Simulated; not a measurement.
Nudged elastic band run: BrH7N2Si

Input:

```yaml
crystal:
  periodic: [false, false, false]
  atoms:
    - { symbol: Si, position_ang: [0.001604, 0.219345, -0.313416] }
    - { symbol: H, position_ang: [0.385586, 0.033723, 1.12015] }
    - { symbol: H, position_ang: [1.256669, 0.561926, -1.030905] }
    - { symbol: "N", position_ang: [-1.052794, 1.52227, -0.657576] }
    - { symbol: H, position_ang: [-1.995251, 1.557494, -0.307936] }
    - { symbol: H, position_ang: [-0.705055, 2.430157, -0.912596] }
    - { symbol: "N", position_ang: [-0.777349, -1.249966, -0.712726] }
    - { symbol: H, position_ang: [-0.579361, -2.107461, -0.225062] }
    - { symbol: H, position_ang: [-1.161328, -1.413096, -1.627997] }
    - { symbol: Br, position_ang: [0.614, -3.050995, 2.292214] }
    - { symbol: H, position_ang: [0.586179, -1.643998, 2.09935] }
basis:
  gaussian: { orbitals: def2-SVP }
hamiltonian:
  xc: { name: BHLYP }
  dispersion: d4
neb:
  order_check: false
  images: 9
  f_tol: 0.05
  max_iterations: 60
  spring: { min: 2.0, max: 10.0 }
  final_atoms:
    - { symbol: Si, position_ang: [0.48253326, -0.10259024, -0.71445056] }
    - { symbol: H, position_ang: [-1.63645568, -1.08831643, 1.74035957] }
    - { symbol: H, position_ang: [1.10479283, 0.24818638, -2.00473731] }
    - { symbol: "N", position_ang: [-0.41499858, 1.25655402, -0.22680084] }
    - { symbol: H, position_ang: [-0.94760644, 1.23923022, 0.62785653] }
    - { symbol: H, position_ang: [-0.10806205, 2.18599041, -0.45997201] }
    - { symbol: "N", position_ang: [-0.54246464, -1.46611399, -0.64003993] }
    - { symbol: H, position_ang: [-0.17735728, -2.39314353, -0.50537289] }
    - { symbol: H, position_ang: [-1.44457547, -1.46298997, -1.08750926] }
    - { symbol: Br, position_ang: [2.21942457, -0.66994679, 0.60325695] }
    - { symbol: H, position_ang: [-1.96233052, -0.88746107, 2.39090976] }
  initial_path:
    images:
      - { positions_ang: [[0.001604, 0.219345, -0.313416], [0.385586, 0.033723, 1.12015], [1.256669, 0.561926, -1.030905], [-1.052794, 1.52227, -0.657576], [-1.995251, 1.557494, -0.307936], [-0.705055, 2.430157, -0.912596], [-0.777349, -1.249966, -0.712726], [-0.579361, -2.107461, -0.225062], [-1.161328, -1.413096, -1.627997], [0.614, -3.050995, 2.292214], [0.586179, -1.643998, 2.09935]] }
      - { positions_ang: [[0.0005901, 0.17642505, -0.25438895], [0.3328028, 0.02418292, 1.25357827], [1.27258741, 0.45596634, -0.94437182], [-1.02691674, 1.51420048, -0.6354194], [-1.98812797, 1.52863418, -0.39816539], [-0.64871289, 2.42645193, -0.85857327], [-0.79736348, -1.29751824, -0.6863355], [-0.73444178, -2.10988815, -0.15526644], [-1.11096887, -1.47562833, -1.62502584], [0.70269392, -2.89401152, 1.97570365], [0.5707575, -1.48941567, 2.0517647]] }
      - { positions_ang: [[-0.0004238, 0.13350511, -0.1953619], [0.28001959, 0.01464284, 1.38700653], [1.28850582, 0.35000669, -0.85783865], [-1.00103947, 1.50613096, -0.61326279], [-1.98100494, 1.49977436, -0.48839479], [-0.59237079, 2.42274687, -0.80455053], [-0.81737797, -1.34507047, -0.659945], [-0.88952255, -2.1123153, -0.08547088], [-1.06060974, -1.53816067, -1.62205469], [0.79138784, -2.73702803, 1.65919329], [0.555336, -1.33483335, 2.0041794]] }
      - { positions_ang: [[-0.00143769, 0.09058516, -0.13633486], [0.22723639, 0.00510276, 1.5204348], [1.30442423, 0.24404703, -0.77130547], [-0.97516221, 1.49806144, -0.59110619], [-1.9738819, 1.47091454, -0.57862418], [-0.53602868, 2.4190418, -0.7505278], [-0.83739245, -1.39262271, -0.63355449], [-1.04460333, -2.11474245, -0.01567532], [-1.01025061, -1.600693, -1.61908353], [0.88008176, -2.58004455, 1.34268294], [0.53991451, -1.18025102, 1.9565941]] }
      - { positions_ang: [[-0.00245159, 0.04766522, -0.07730781], [0.17445318, -0.00443731, 1.65386307], [1.32034264, 0.13808738, -0.6847723], [-0.94928494, 1.48999192, -0.56894959], [-1.96675887, 1.44205473, -0.66885357], [-0.47968658, 2.41533673, -0.69650506], [-0.85740693, -1.44017495, -0.60716399], [-1.19968411, -2.1171696, 0.05412024], [-0.95989148, -1.66322534, -1.61611237], [0.96877568, -2.42306107, 1.02617258], [0.52449301, -1.0256687, 1.9090088]] }
      - { positions_ang: [[-0.00346549, 0.00474527, -0.01828076], [0.12166998, -0.01397739, 1.78729133], [1.33626104, 0.03212772, -0.59823912], [-0.92340768, 1.4819224, -0.54679298], [-1.95963584, 1.41319491, -0.75908297], [-0.42334447, 2.41163167, -0.64248233], [-0.87742141, -1.48772718, -0.58077349], [-1.35476489, -2.11959675, 0.1239158], [-0.90953235, -1.72575767, -1.61314121], [1.0574696, -2.26607758, 0.70966223], [0.50907151, -0.87108637, 1.8614235]] }
      - { positions_ang: [[0.09373426, -0.01672183, -0.15751472], [-0.22995516, -0.2288452, 1.77790498], [1.2899674, 0.07533946, -0.87953876], [-0.82172586, 1.43684872, -0.48279455], [-1.75722996, 1.37840197, -0.48169507], [-0.36028799, 2.36650342, -0.60598026], [-0.81043006, -1.48340455, -0.59262678], [-1.11928337, -2.17430611, -0.00194194], [-1.01654097, -1.67320413, -1.50801482], [1.28986059, -1.94685143, 0.68838117], [0.01479111, -0.87436131, 1.96732075]] }
      - { positions_ang: [[0.19093401, -0.03818894, -0.29674868], [-0.58158029, -0.44371301, 1.76851863], [1.24367376, 0.11855119, -1.1608384], [-0.72004404, 1.39177504, -0.41879612], [-1.55482408, 1.34360903, -0.20430717], [-0.2972315, 2.32137516, -0.5694782], [-0.7434387, -1.47908191, -0.60448007], [-0.88380184, -2.22901546, -0.12779968], [-1.1235496, -1.62065059, -1.40288843], [1.52225159, -1.62762527, 0.66710012], [-0.4794893, -0.87763625, 2.073218]] }
      - { positions_ang: [[0.28813376, -0.05965604, -0.43598264], [-0.93320542, -0.65858082, 1.75913227], [1.19738012, 0.16176292, -1.44213804], [-0.61836222, 1.34670137, -0.35479769], [-1.3524182, 1.30881609, 0.07308073], [-0.23417502, 2.27624691, -0.53297614], [-0.67644735, -1.47475927, -0.61633336], [-0.64832032, -2.28372482, -0.25365741], [-1.23055822, -1.56809705, -1.29776204], [1.75464258, -1.30839911, 0.64581906], [-0.97376971, -0.88091119, 2.17911525]] }
      - { positions_ang: [[0.38533351, -0.08112314, -0.5752166], [-1.28483055, -0.87344862, 1.74974592], [1.15108648, 0.20497465, -1.72343767], [-0.5166804, 1.30162769, -0.29079927], [-1.15001232, 1.27402316, 0.35046863], [-0.17111854, 2.23111866, -0.49647407], [-0.60945599, -1.47043663, -0.62818665], [-0.4128388, -2.33843417, -0.37951515], [-1.33756685, -1.51554351, -1.19263565], [1.98703358, -0.98917295, 0.62453801], [-1.46805011, -0.88418613, 2.2850125]] }
      - { positions_ang: [[0.48253326, -0.10259024, -0.71445056], [-1.63645568, -1.08831643, 1.74035957], [1.10479283, 0.24818638, -2.00473731], [-0.41499858, 1.25655402, -0.22680084], [-0.94760644, 1.23923022, 0.62785653], [-0.10806205, 2.18599041, -0.45997201], [-0.54246464, -1.46611399, -0.64003993], [-0.17735728, -2.39314353, -0.50537289], [-1.44457547, -1.46298997, -1.08750926], [2.21942457, -0.66994679, 0.60325695], [-1.96233052, -0.88746107, 2.39090976]] }
```

Launched with:

```bash
$ dft run input.yaml --threads 4 --pin off --max-ram 5120MiB --backend cpu --events-out ev --progress --plain --runs-dir out
```

Output, in part (warnings, iteration lines, the closing report on the highest movable image, with atoms numbered from 0):

```
NEB end point (image 0): max|allowed force component| = 5.041e-3 eV/Å (the criterion of neb.relax_end_points is 1.000e-2)
NEB end point (image 10): max|allowed force component| = 2.455e-2 eV/Å (the criterion of neb.relax_end_points is 1.000e-2)
NEB iter   1: max|band force component| = 2.488e1 eV/Å  barrier→ = 5.1238 eV  barrier← = 5.9636 eV  Δτ_max = 0.2000 Å  (288 SCF iters)
NEB iter   2: max|band force component| = 2.910e0 eV/Å  barrier→ = 2.6291 eV  barrier← = 3.4688 eV  Δτ_max = 0.2000 Å  (267 SCF iters)
NEB iter   3: max|band force component| = 1.937e0 eV/Å  barrier→ = 1.7694 eV  barrier← = 2.6091 eV  Δτ_max = 0.2000 Å  (259 SCF iters)
NEB iter   4: max|band force component| = 1.232e0 eV/Å  barrier→ = 1.5810 eV  barrier← = 2.4207 eV  Δτ_max = 0.2000 Å  (259 SCF iters)
NEB iter   5: max|band force component| = 6.805e-1 eV/Å  barrier→ = 1.3754 eV  barrier← = 2.2151 eV  Δτ_max = 0.2000 Å  (260 SCF iters)
NEB iter   6: max|band force component| = 1.149e0 eV/Å  barrier→ = 1.2861 eV  barrier← = 2.1258 eV  Δτ_max = 0.1010 Å  (259 SCF iters)
NEB iter   7: max|band force component| = 9.097e-1 eV/Å  barrier→ = 1.2538 eV  barrier← = 2.0935 eV  Δτ_max = 0.1007 Å  (261 SCF iters)
NEB iter   8: max|band force component| = 6.093e-1 eV/Å  barrier→ = 1.2197 eV  barrier← = 2.0594 eV  Δτ_max = 0.1000 Å  (264 SCF iters)
NEB iter   9: max|band force component| = 4.084e-1 eV/Å  barrier→ = 1.1956 eV  barrier← = 2.0353 eV  CI = image 4  Δτ_max = 0.1001 Å  (261 SCF iters)
NEB iter  10: max|band force component| = 4.176e-1 eV/Å  barrier→ = 1.2008 eV  barrier← = 2.0406 eV  CI = image 4  Δτ_max = 0.0505 Å  (262 SCF iters)
NEB iter  11: max|band force component| = 3.116e-1 eV/Å  barrier→ = 1.1893 eV  barrier← = 2.0290 eV  CI = image 4  Δτ_max = 0.0500 Å  (258 SCF iters)
NEB iter  12: max|band force component| = 1.482e-1 eV/Å  barrier→ = 1.1849 eV  barrier← = 2.0246 eV  CI = image 4  Δτ_max = 0.0980 Å  (252 SCF iters)
NEB iter  13: max|band force component| = 2.990e-1 eV/Å  barrier→ = 1.1831 eV  barrier← = 2.0228 eV  CI = image 4  Δτ_max = 0.0499 Å  (259 SCF iters)
NEB iter  14: max|band force component| = 1.483e-1 eV/Å  barrier→ = 1.1807 eV  barrier← = 2.0205 eV  CI = image 4  Δτ_max = 0.0491 Å  (249 SCF iters)
NEB iter  15: max|band force component| = 9.939e-2 eV/Å  barrier→ = 1.1806 eV  barrier← = 2.0203 eV  CI = image 4  Δτ_max = 0.0506 Å  (233 SCF iters)
NEB iter  16: max|band force component| = 3.850e-2 eV/Å  barrier→ = 1.1803 eV  barrier← = 2.0200 eV  CI = image 4  Δτ_max = 0.0000 Å  (448 SCF iters)
Total energy: -81003.14377472 eV, -2976.8106278180 hartree
Atom 0 at     0.039910    -0.174066    -0.199061 Å, force     0.003056     0.028077     0.000773 eV/Å
Atom 1 at    -0.142580     0.132538     1.557155 Å, force    -0.008950     0.014748     0.004957 eV/Å
Atom 2 at     1.445047     0.115408    -0.434204 Å, force     0.005685    -0.008923    -0.008523 eV/Å
Atom 3 at    -0.800853     1.259020    -0.569177 Å, force    -0.003057     0.000296     0.004106 eV/Å
Atom 4 at    -1.798630     1.366500    -0.496187 Å, force    -0.002512     0.000509    -0.002430 eV/Å
Atom 5 at    -0.328877     2.144162    -0.646487 Å, force     0.005856    -0.012448     0.005613 eV/Å
Atom 6 at    -0.940424    -1.436976    -0.694200 Å, force    -0.025862     0.001815    -0.025155 eV/Å
Atom 7 at    -0.744782    -2.392846    -0.452226 Å, force     0.019042    -0.010635     0.015988 eV/Å
Atom 8 at    -1.744379    -1.282452    -1.278583 Å, force     0.006472    -0.002693     0.003118 eV/Å
Atom 9 at     1.315264    -2.278745     1.300471 Å, force    -0.009140     0.005487    -0.005966 eV/Å
Atom 10 at     0.273204    -0.593145     1.636000 Å, force     0.009410    -0.016233     0.007519 eV/Å
Dipole moment:    -0.884725     1.006398    -0.562446 e Å
```

It converged. Another band between the same ends (9 images) ends at a top of the same energy, where a vibrational analysis finds 1 clearly imaginary mode. The orbitals stay closed-shell, which can raise the energy where a bond breaks towards radicals; this wasn't checked here.

Final band (atoms are numbered from 1 in the order of the input):

```tsv
image	path coordinate (Å)	energy (kcal/mol)	Si1–H2 (Å)	Br10–H11 (Å)	Si1–Br10 (Å)
0	0.00	0.0	1.50	1.42	4.23
1	1.51	1.5	1.50	1.43	3.70
2	2.29	9.3	1.52	1.47	3.23
3	2.72	22.1	1.63	1.69	2.99
4	3.09	27.2	1.79	2.01	2.88
5	3.45	24.0	1.98	2.18	2.69
6	3.85	16.1	2.23	2.32	2.51
7	4.38	4.0	2.56	2.44	2.37
8	5.53	-14.3	3.26	2.71	2.28
9	7.34	-18.7	3.96	3.25	2.26
10	9.15	-19.4	3.39	4.55	2.25
```

Time of the run: 4.7 min on 4 threads of Arm Neoverse V1, with other jobs on the host, peak memory 0.3 GiB.
